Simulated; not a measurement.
The numbers below are computed, except where a source is named.
Polarisability of neutral actinium, [Rn] 6d1 7s2, at imaginary frequency. Level of theory: scalar-relativistic Kohn-Sham, exchange-only LDA, spin-unpolarised, spherical densities, finite nucleus; Fermi nuclear charge, rms radius 5.6697 fm (a radial shooting solver on a logarithmic mesh with Libxc functionals). Response by self-consistent Sternheimer equations with the Hartree and adiabatic exchange-only LDA kernel, the relativistic mass of each level held fixed and spin-orbit coupling left out.

| w (hartree) | alpha1(iw) (bohr^3) |
|---|---|
| 0.00266 | 215.5 |
| 0.0143 | 207.5 |
| 0.0360 | 182.2 |
| 0.0697 | 145.3 |
| 0.118 | 102.8 |
| 0.186 | 65.86 |
| 0.280 | 40.53 |
| 0.413 | 24.99 |
| 0.605 | 15.55 |
| 0.892 | 9.506 |
| 1.35 | 5.504 |
| 2.12 | 2.929 |
| 3.59 | 1.374 |
| 6.94 | 0.5010 |
| 17.5 | 0.1128 |

Static values: alpha1 = 215.9 bohr^3 (31.99 angstrom^3; uncoupled 467.0). C6 = 3952, triple-dipole C9 = 574100 atomic units. One-pole (London) frequency 4 C6 / (3 alpha1^2) = 0.113 hartree, against 0.055 for minus the highest occupied eigenvalue. Recommended static value: 203 bohr^3 (Schwerdtfeger and Nagle, 2023 table).

Beside tabulated values, note that spin-unpolarised runs miss the spin-polarisation part of the exchange energy of open shells.

Timing: the calculation behind this took 0.99 s of wall time on one thread (processor not recorded).
